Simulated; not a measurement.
Spin states of [Al(OH)3]+, started from a rough parent molecule geometry. Each multiplicity (2, 4) was relaxed separately from this start (or a copy with other small noise):

```xyz
7

Al    -0.0092     0.0154     0.0078
O     -1.0687    -1.2709     0.0583
H     -1.9432    -1.4336    -0.2952
O     -0.4042     1.3210    -0.9674
H      0.0967     2.1376    -1.1186
O      1.4478    -0.0916     0.8696
H      1.8809    -0.6780     1.4455
```

Charge 1. Energies are electronic, without zero-point terms. Only these multiplicities were tried. The multiplicity alone is fixed; the spatial state is the one that the search reached.

Problem. What spin state does PBE0/def2-TZVP (unrestricted) prefer here?

Solution. Doublet < quartet. The doublet lies lowest; the quartet follows 94.9 kcal/mol above it.

```tsv
state	ΔE (kcal/mol)	<S²>	point group	bonding	Hessian
doublet	0.0	0.76	C1	same bonds, planar with angles of 85°, 133° and 142°	minimum
quartet	94.9	3.76	C1	same bonds, pyramidal, angles summing to 259°	minimum
```

- doublet: distances Al1–O2 1.728 Å, Al1–O4 1.615 Å, Al1–O6 1.723 Å; angles at Al1 85, 133, 142°.
- quartet: distances Al1–O2 1.780 Å, Al1–O4 1.791 Å, Al1–O6 1.985 Å; angles at Al1 79, 84, 96°.
